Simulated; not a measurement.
**Nudged elastic band run: Cl₄FH₃OW**

The input (input.yaml):

```yaml
crystal:
  periodic: [false, false, false]
  atoms:
    - { symbol: W, position_ang: [0.166439, -0.259769, -0.458892] }
    - { symbol: O, position_ang: [-0.475667, 0.329497, 1.113604] }
    - { symbol: H, position_ang: [-0.948908, 0.730326, 1.832539] }
    - { symbol: F, position_ang: [1.890965, -0.368159, 0.196738] }
    - { symbol: Cl, position_ang: [0.642707, 1.927303, -1.083436] }
    - { symbol: Cl, position_ang: [-1.960636, -0.172189, -1.355429] }
    - { symbol: Cl, position_ang: [-0.091893, -2.471628, 0.172421] }
    - { symbol: Cl, position_ang: [0.95544, -0.952518, -2.517703] }
    - { symbol: H, position_ang: [-2.388066, 1.586044, 3.230056] }
    - { symbol: H, position_ang: [-1.776782, 1.598793, 3.659203] }
basis:
  gaussian: { orbitals: def2-SVP }
hamiltonian:
  xc: hf
neb:
  order_check: false
  images: 7
  f_tol: 0.03
  max_iterations: 60
  final_atoms:
    - { symbol: W, position_ang: [0.46012635, -0.74921697, -0.53144375] }
    - { symbol: O, position_ang: [-1.6670205, 1.69657944, 1.90863287] }
    - { symbol: H, position_ang: [-1.45061362, 1.64105467, 2.8372575] }
    - { symbol: F, position_ang: [1.90165565, -1.06253297, 0.54676909] }
    - { symbol: Cl, position_ang: [0.66734985, 1.6741485, 0.31875224] }
    - { symbol: Cl, position_ang: [-1.63806582, -0.9935992, 0.59357639] }
    - { symbol: Cl, position_ang: [0.43395623, -3.00940881, -1.20578015] }
    - { symbol: Cl, position_ang: [0.07079611, 0.06867697, -2.63130858] }
    - { symbol: H, position_ang: [-1.95603851, 0.81459493, 1.58937644] }
    - { symbol: H, position_ang: [-0.80854672, 1.86740342, 1.36326895] }
  initial_path:
    images:
      - { positions_ang: [[0.166439, -0.259769, -0.458892], [-0.475667, 0.329497, 1.113604], [-0.948908, 0.730326, 1.832539], [1.890965, -0.368159, 0.196738], [0.642707, 1.927303, -1.083436], [-1.960636, -0.172189, -1.355429], [-0.091893, -2.471628, 0.172421], [0.95544, -0.952518, -2.517703], [-2.388066, 1.586044, 3.230056], [-1.776782, 1.598793, 3.659203]] }
      - { positions_ang: [[0.13259479, -0.21527411, -0.32601498], [-0.41082705, 0.29122558, 1.41883474], [-1.00613102, 0.5485114, 2.02201647], [1.8840415, -0.33087802, 0.21971818], [0.54144604, 2.01706268, -0.85635585], [-2.05446539, -0.10526249, -1.06819367], [-0.11280446, -2.46620115, 0.20940264], [0.78888842, -0.80220484, -2.4602943], [-2.12967995, 1.52717914, 2.52316378], [-1.61946387, 1.48354181, 3.10682399]] }
      - { positions_ang: [[0.09875058, -0.17077922, -0.19313796], [-0.3459871, 0.25295416, 1.72406547], [-1.06335403, 0.3666968, 2.21149394], [1.877118, -0.29359703, 0.24269837], [0.44018508, 2.10682235, -0.6292757], [-2.14829479, -0.03833598, -0.78095834], [-0.13371592, -2.4607743, 0.24638428], [0.62233683, -0.65189168, -2.40288559], [-1.8712939, 1.46831428, 1.81627156], [-1.46214574, 1.36829062, 2.55444498]] }
      - { positions_ang: [[0.06490637, -0.12628433, -0.06026094], [-0.28114715, 0.21468275, 2.02929621], [-1.12057705, 0.1848822, 2.40097141], [1.87019449, -0.25631605, 0.26567855], [0.33892412, 2.19658203, -0.40219556], [-2.24212418, 0.02859054, -0.49372302], [-0.15462738, -2.45534745, 0.28336592], [0.45578525, -0.50157852, -2.34547689], [-1.61290785, 1.40944941, 1.10937935], [-1.30482761, 1.25303943, 2.00206597]] }
      - { positions_ang: [[0.03106216, -0.08178945, 0.07261608], [-0.2163072, 0.17641133, 2.33452694], [-1.17780007, 0.0030676, 2.59044888], [1.86327099, -0.21903506, 0.28865874], [0.23766316, 2.2863417, -0.17511541], [-2.33595358, 0.09551705, -0.20648769], [-0.17553885, -2.44992059, 0.32034756], [0.28923367, -0.35126536, -2.28806819], [-1.3545218, 1.35058455, 0.40248713], [-1.14750948, 1.13778824, 1.44968696]] }
      - { positions_ang: [[0.13832821, -0.24864633, -0.07839888], [-0.57898553, 0.55645336, 2.22805342], [-1.24600346, 0.41256437, 2.65215103], [1.87286716, -0.42990954, 0.35318633], [0.34508483, 2.1332934, -0.0516485], [-2.16148164, -0.17676201, -0.00647167], [-0.02316508, -2.58979265, -0.06118437], [0.23462428, -0.24627978, -2.37387829], [-1.50490098, 1.21658715, 0.69920945], [-1.06276879, 1.32019203, 1.42808246]] }
      - { positions_ang: [[0.24559425, -0.41550321, -0.22941384], [-0.94166385, 0.93649538, 2.1215799], [-1.31420684, 0.82206114, 2.71385319], [1.88246332, -0.64078402, 0.41771392], [0.4525065, 1.9802451, 0.07181842], [-1.9870097, -0.44904107, 0.19354435], [0.12920869, -2.7296647, -0.4427163], [0.18001489, -0.1412942, -2.45968838], [-1.65528016, 1.08258974, 0.99593178], [-0.9780281, 1.50259583, 1.40647795]] }
      - { positions_ang: [[0.3528603, -0.58236009, -0.38042879], [-1.30434218, 1.31653741, 2.01510639], [-1.38241023, 1.2315579, 2.77555534], [1.89205948, -0.85165849, 0.4822415], [0.55992818, 1.8271968, 0.19528533], [-1.81253776, -0.72132014, 0.39356037], [0.28158246, -2.86953676, -0.82424822], [0.1254055, -0.03630861, -2.54549848], [-1.80565933, 0.94859234, 1.29265411], [-0.89328741, 1.68499962, 1.38487345]] }
      - { positions_ang: [[0.46012635, -0.74921697, -0.53144375], [-1.6670205, 1.69657944, 1.90863287], [-1.45061362, 1.64105467, 2.8372575], [1.90165565, -1.06253297, 0.54676909], [0.66734985, 1.6741485, 0.31875224], [-1.63806582, -0.9935992, 0.59357639], [0.43395623, -3.00940881, -1.20578015], [0.07079611, 0.06867697, -2.63130858], [-1.95603851, 0.81459493, 1.58937644], [-0.80854672, 1.86740342, 1.36326895]] }
```

Launched with:

```bash
$ dft run input.yaml --threads 4 --pin off --max-ram 5120MiB --backend cpu --events-out ev --progress --plain --runs-dir out
```

Output, in part (warnings, iteration lines):

```
NEB end point (image 0): max|allowed force component| = 2.413e-2 eV/Å (the criterion of neb.relax_end_points is 1.000e-2)
NEB end point (image 8): max|allowed force component| = 1.007e-2 eV/Å (the criterion of neb.relax_end_points is 1.000e-2)
NEB iter   1: max|band force component| = 2.895e1 eV/Å  barrier→ = 7.6280 eV  barrier← = 9.1092 eV  Δτ_max = 0.2000 Å  (1526 SCF iters)
NEB iter   2: max|band force component| = 4.590e0 eV/Å  barrier→ = 4.0405 eV  barrier← = 5.5217 eV  Δτ_max = 0.2000 Å  (457 SCF iters)
NEB iter   3: max|band force component| = 6.959e0 eV/Å  barrier→ = 3.8015 eV  barrier← = 5.2827 eV  Δτ_max = 0.1010 Å  (438 SCF iters)
NEB iter   4: max|band force component| = 3.933e0 eV/Å  barrier→ = 2.9687 eV  barrier← = 4.4499 eV  Δτ_max = 0.1027 Å  (432 SCF iters)
NEB iter   5: max|band force component| = 3.707e0 eV/Å  barrier→ = 2.3010 eV  barrier← = 3.7822 eV  Δτ_max = 0.1012 Å  (410 SCF iters)
NEB iter   6: max|band force component| = 3.299e0 eV/Å  barrier→ = 1.5736 eV  barrier← = 3.0548 eV  Δτ_max = 0.1981 Å  (419 SCF iters)
NEB iter   7: max|band force component| = 4.276e0 eV/Å  barrier→ = 1.2857 eV  barrier← = 2.7670 eV  Δτ_max = 0.1015 Å  (419 SCF iters)
NEB iter   8: max|band force component| = 2.097e0 eV/Å  barrier→ = 0.9471 eV  barrier← = 2.4283 eV  Δτ_max = 0.1006 Å  (431 SCF iters)
NEB iter   9: max|band force component| = 1.723e0 eV/Å  barrier→ = 0.8974 eV  barrier← = 2.3786 eV  Δτ_max = 0.0999 Å  (427 SCF iters)
NEB iter  10: max|band force component| = 1.416e0 eV/Å  barrier→ = 0.8971 eV  barrier← = 2.3783 eV  Δτ_max = 0.1000 Å  (421 SCF iters)
NEB iter  11: max|band force component| = 1.305e0 eV/Å  barrier→ = 0.9583 eV  barrier← = 2.4395 eV  Δτ_max = 0.1013 Å  (421 SCF iters)
NEB iter  12: max|band force component| = 7.782e-1 eV/Å  barrier→ = 1.1041 eV  barrier← = 2.5853 eV  Δτ_max = 0.1007 Å  (425 SCF iters)
NEB iter  13: max|band force component| = 1.189e0 eV/Å  barrier→ = 1.3159 eV  barrier← = 2.7971 eV  Δτ_max = 0.0503 Å  (428 SCF iters)
NEB iter  14: max|band force component| = 8.675e-1 eV/Å  barrier→ = 1.4365 eV  barrier← = 2.9177 eV  Δτ_max = 0.0505 Å  (428 SCF iters)
NEB iter  15: max|band force component| = 8.154e-1 eV/Å  barrier→ = 1.5425 eV  barrier← = 3.0237 eV  Δτ_max = 0.1018 Å  (420 SCF iters)
NEB iter  16: max|band force component| = 7.766e-1 eV/Å  barrier→ = 1.7588 eV  barrier← = 3.2400 eV  Δτ_max = 0.2000 Å  (421 SCF iters)
NEB iter  17: max|band force component| = 1.512e0 eV/Å  barrier→ = 2.2815 eV  barrier← = 3.7627 eV  Δτ_max = 0.1020 Å  (437 SCF iters)
NEB iter  18: max|band force component| = 1.101e0 eV/Å  barrier→ = 2.2834 eV  barrier← = 3.7646 eV  Δτ_max = 0.1016 Å  (420 SCF iters)
NEB iter  19: max|band force component| = 1.444e0 eV/Å  barrier→ = 2.5628 eV  barrier← = 4.0441 eV  Δτ_max = 0.1027 Å  (425 SCF iters)
NEB iter  20: max|band force component| = 1.890e0 eV/Å  barrier→ = 2.8478 eV  barrier← = 4.3291 eV  Δτ_max = 0.2000 Å  (431 SCF iters)
NEB iter  21: max|band force component| = 2.385e0 eV/Å  barrier→ = 3.4434 eV  barrier← = 4.9246 eV  Δτ_max = 0.1022 Å  (455 SCF iters)
NEB iter  22: max|band force component| = 1.963e0 eV/Å  barrier→ = 3.0520 eV  barrier← = 4.5332 eV  Δτ_max = 0.0998 Å  (463 SCF iters)
NEB iter  23: max|band force component| = 2.889e0 eV/Å  barrier→ = 2.5913 eV  barrier← = 4.0725 eV  Δτ_max = 0.0999 Å  (459 SCF iters)
NEB iter  24: max|band force component| = 3.234e0 eV/Å  barrier→ = 2.0598 eV  barrier← = 3.5410 eV  Δτ_max = 0.1977 Å  (463 SCF iters)
NEB iter  25: max|band force component| = 7.279e0 eV/Å  barrier→ = 1.9027 eV  barrier← = 3.3839 eV  Δτ_max = 0.1011 Å  (468 SCF iters)
NEB iter  26: max|band force component| = 2.230e0 eV/Å  barrier→ = 1.1158 eV  barrier← = 2.5970 eV  Δτ_max = 0.2000 Å  (492 SCF iters)
NEB iter  27: max|band force component| = 1.610e0 eV/Å  barrier→ = 0.9225 eV  barrier← = 2.4037 eV  Δτ_max = 0.2000 Å  (506 SCF iters)
NEB iter  28: max|band force component| = 1.825e0 eV/Å  barrier→ = 0.9017 eV  barrier← = 2.3829 eV  Δτ_max = 0.1000 Å  (519 SCF iters)
NEB iter  29: max|band force component| = 1.431e0 eV/Å  barrier→ = 0.8647 eV  barrier← = 2.3459 eV  Δτ_max = 0.2000 Å  (489 SCF iters)
NEB iter  30: max|band force component| = 1.401e0 eV/Å  barrier→ = 0.7659 eV  barrier← = 2.2471 eV  Δτ_max = 0.2000 Å  (465 SCF iters)
NEB iter  31: max|band force component| = 2.589e0 eV/Å  barrier→ = 0.9028 eV  barrier← = 2.3841 eV  Δτ_max = 0.1027 Å  (492 SCF iters)
NEB iter  32: max|band force component| = 1.323e0 eV/Å  barrier→ = 0.9324 eV  barrier← = 2.4137 eV  Δτ_max = 0.1012 Å  (455 SCF iters)
NEB iter  33: max|band force component| = 1.279e0 eV/Å  barrier→ = 1.0760 eV  barrier← = 2.5572 eV  Δτ_max = 0.1986 Å  (455 SCF iters)
NEB iter  34: max|band force component| = 7.316e-1 eV/Å  barrier→ = 1.4399 eV  barrier← = 2.9211 eV  Δτ_max = 0.1955 Å  (467 SCF iters)
NEB iter  35: max|band force component| = 1.688e0 eV/Å  barrier→ = 1.7086 eV  barrier← = 3.1898 eV  Δτ_max = 0.1017 Å  (459 SCF iters)
NEB iter  36: max|band force component| = 8.795e-1 eV/Å  barrier→ = 1.6558 eV  barrier← = 3.1370 eV  Δτ_max = 0.1003 Å  (477 SCF iters)
NEB iter  37: max|band force component| = 1.137e0 eV/Å  barrier→ = 1.6046 eV  barrier← = 3.0858 eV  Δτ_max = 0.0502 Å  (458 SCF iters)
NEB iter  38: max|band force component| = 6.879e-1 eV/Å  barrier→ = 1.5446 eV  barrier← = 3.0258 eV  Δτ_max = 0.0501 Å  (458 SCF iters)
NEB iter  39: max|band force component| = 8.634e-1 eV/Å  barrier→ = 1.5594 eV  barrier← = 3.0407 eV  CI = image 2  Δτ_max = 0.0998 Å  (461 SCF iters)
NEB iter  40: max|band force component| = 9.979e-1 eV/Å  barrier→ = 1.3908 eV  barrier← = 2.8720 eV  CI = image 2  Δτ_max = 0.2000 Å  (461 SCF iters)
NEB iter  41: max|band force component| = 1.407e0 eV/Å  barrier→ = 1.7493 eV  barrier← = 3.2305 eV  CI = image 2  Δτ_max = 0.1990 Å  (454 SCF iters)
NEB iter  42: max|band force component| = 1.108e0 eV/Å  barrier→ = 2.0136 eV  barrier← = 3.4949 eV  CI = image 2  Δτ_max = 0.1014 Å  (446 SCF iters)
NEB iter  43: max|band force component| = 1.455e0 eV/Å  barrier→ = 1.9516 eV  barrier← = 3.4328 eV  CI = image 2  Δτ_max = 0.2000 Å  (453 SCF iters)
NEB iter  44: max|band force component| = 2.670e0 eV/Å  barrier→ = 2.0679 eV  barrier← = 3.5491 eV  CI = image 2  Δτ_max = 0.2000 Å  (452 SCF iters)
NEB iter  45: max|band force component| = 2.929e0 eV/Å  barrier→ = 1.8402 eV  barrier← = 3.3214 eV  CI = image 2  Δτ_max = 0.2000 Å  (452 SCF iters)
NEB iter  46: max|band force component| = 2.962e0 eV/Å  barrier→ = 1.6025 eV  barrier← = 3.0838 eV  CI = image 2  Δτ_max = 0.1992 Å  (467 SCF iters)
NEB iter  47: max|band force component| = 2.847e0 eV/Å  barrier→ = 1.4234 eV  barrier← = 2.9046 eV  CI = image 2  Δτ_max = 0.1979 Å  (448 SCF iters)
NEB iter  48: max|band force component| = 3.727e0 eV/Å  barrier→ = 1.7058 eV  barrier← = 3.1870 eV  CI = image 2  Δτ_max = 0.1945 Å  (456 SCF iters)
NEB iter  49: max|band force component| = 5.386e0 eV/Å  barrier→ = 2.4389 eV  barrier← = 3.9201 eV  CI = image 2  Δτ_max = 0.1975 Å  (456 SCF iters)
NEB iter  50: max|band force component| = 7.136e0 eV/Å  barrier→ = 3.4669 eV  barrier← = 4.9481 eV  CI = image 2  Δτ_max = 0.2000 Å  (457 SCF iters)
NEB iter  51: max|band force component| = 7.150e0 eV/Å  barrier→ = 3.6488 eV  barrier← = 5.1300 eV  CI = image 2  Δτ_max = 0.1992 Å  (463 SCF iters)
NEB iter  52: max|band force component| = 7.061e0 eV/Å  barrier→ = 3.7041 eV  barrier← = 5.1853 eV  CI = image 2  Δτ_max = 0.1989 Å  (465 SCF iters)
NEB iter  53: max|band force component| = 6.071e0 eV/Å  barrier→ = 3.0291 eV  barrier← = 4.5103 eV  CI = image 2  Δτ_max = 0.2000 Å  (460 SCF iters)
NEB iter  54: max|band force component| = 5.784e0 eV/Å  barrier→ = 2.9959 eV  barrier← = 4.4771 eV  CI = image 2  Δτ_max = 0.1977 Å  (445 SCF iters)
NEB iter  55: max|band force component| = 4.355e0 eV/Å  barrier→ = 2.3127 eV  barrier← = 3.7939 eV  CI = image 2  Δτ_max = 0.2000 Å  (450 SCF iters)
NEB iter  56: max|band force component| = 4.761e0 eV/Å  barrier→ = 2.2215 eV  barrier← = 3.7027 eV  CI = image 2  Δτ_max = 0.2000 Å  (441 SCF iters)
NEB iter  57: max|band force component| = 4.679e0 eV/Å  barrier→ = 2.1580 eV  barrier← = 3.6392 eV  CI = image 2  Δτ_max = 0.1998 Å  (461 SCF iters)
NEB iter  58: max|band force component| = 4.505e0 eV/Å  barrier→ = 2.4797 eV  barrier← = 3.9609 eV  CI = image 3  Δτ_max = 0.2000 Å  (455 SCF iters)
NEB iter  59: max|band force component| = 3.350e0 eV/Å  barrier→ = 2.5533 eV  barrier← = 4.0345 eV  CI = image 3  Δτ_max = 0.2000 Å  (461 SCF iters)
NEB iter  60: max|band force component| = 3.525e0 eV/Å  barrier→ = 2.5181 eV  barrier← = 3.9993 eV  CI = image 3  Δτ_max = 0.2000 Å  (438 SCF iters)
Error: NEB band did not converge after 60 iterations: max|band force component| = 3.52e0 eV/Å (threshold 3.0e-2); raise `neb.max_iterations` in a new run, which can start from the last band evaluated (`neb.initial_path`, with `crystal.atoms` and `neb.final_atoms` set to its first and last images), …
```

It did not converge within its limit. The band didn't meet its force threshold, so its energies are provisional: the largest band force was still 3.52 eV/Å, and over the last iterations the top moved between 2.48 and 2.55 eV. Neighbouring images lie up to 2.5 Å apart, so the band is torn or far too coarse. Inner images lie below an end point, which means an intermediate or an end that isn't the lowest structure nearby. The orbitals stay closed-shell, which can raise the energy where a bond breaks towards radicals; this wasn't checked here.

Final band (atoms are numbered from 1 in the order of the input):

```
image  path coordinate (Å)  energy (eV)  W1–O2 (Å)  H9–H10 (Å)  O2–H9 (Å)
    0                 0.00         0.00       1.80        0.75       3.12
    1                 2.22         0.01       1.80        0.75       3.26
    2                 4.43         0.77       1.81        0.71       3.10
    3                 6.70         2.52       2.03        1.39       1.87
    4                 9.21        -1.52       2.14        2.82       3.08
    5                11.71        -1.76       2.19        3.59       3.36
    6                14.21        -1.04       2.30        2.58       2.21
    7                16.72        -1.37       3.62        1.57       0.97
    8                19.23        -1.48       4.06        1.57       0.98
```

Time of the run: 19 min on 4 threads of Arm Neoverse V1 (shared host), peak memory 0.55 GiB.
